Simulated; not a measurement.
Results of a calculation; reference values are marked as such.
Species: Ac54+. Configuration: [Ar] 3d10 4s2 4p5.

Code: a radial shooting solver on a logarithmic mesh with Libxc functionals. Model: Dirac Kohn-Sham, relativistic LDA (MacDonald-Vosko exchange, VWN5 correlation), spin-unpolarised, spherical densities, finite nucleus; open shells fill j = l - 1/2 first; Fermi nuclear charge, rms radius 5.6697 fm.

Energy parts (hartree):
| part | energy |
|---|---|
| total | -23462.0745 |
| kinetic | 28519.3439 |
| electron-nucleus | -56020.8791 |
| Hartree | 4297.6692 |
| exchange-correlation | -258.2086 |

Orbitals (lengths in bohr, moments of r in powers of bohr):
orbital  occ.  eigenvalue (hartree)      <r>       <r^4>  <1/r>  small-component weight
1s1/2       2             -4002.802  0.01441   2.380e-07  114.9                1.17e-01
2s1/2       2             -827.8469  0.05966  0.00003258  28.91                2.75e-02
2p1/2       2             -802.6015  0.04850  0.00001877  28.85                2.76e-02
2p3/2       4             -684.7599  0.05822  0.00003339  21.89                2.37e-02
3s1/2       2             -283.6612   0.1530    0.001089  10.74                9.67e-03
3p1/2       2             -272.4070   0.1437   0.0009192  10.65                9.62e-03
3p3/2       4             -244.4777   0.1603    0.001370  8.812                8.52e-03
3d3/2       4             -226.7749   0.1380   0.0008512  8.701                8.37e-03
3d5/2       6             -220.8949   0.1429   0.0009551  8.316                8.09e-03
4s1/2       2             -135.7290   0.3056     0.01540  5.164                4.34e-03
4p1/2       2             -130.7458   0.3002     0.01485  5.090                4.26e-03
4p3/2       3             -121.3041   0.3241     0.01989  4.452                3.91e-03
4d3/2       0             -113.6689   0.3097     0.01759  4.339                3.75e-03
4d5/2       0             -111.6726   0.3162     0.01898  4.205                3.67e-03
5s1/2       0             -79.26619   0.5152      0.1184  3.010                2.43e-03

The highest occupied level is 4p3/2 at -3300.9 eV. For comparison, the ionisation energy in NIST's Atomic Spectra Database is 3334 eV (theoretical). In exact Kohn-Sham theory the highest level is minus the ionisation energy, but local and semilocal functionals leave it too shallow, through self-interaction and a potential that decays too fast; potentials with the right tail come closer. Summed over all electrons, <r^2> = 1.257 bohr^2, which gives a Langevin (diamagnetic) susceptibility term of -0.995 x 10^-6 cm^3/mol. The electron density at the nucleus is 4.77e+06 e/bohr^3.

Beside tabulated values, note that spin-unpolarised runs miss the spin-polarisation part of the exchange energy of open shells.

The calculation behind this took 0.09 s on one thread (processor not recorded).
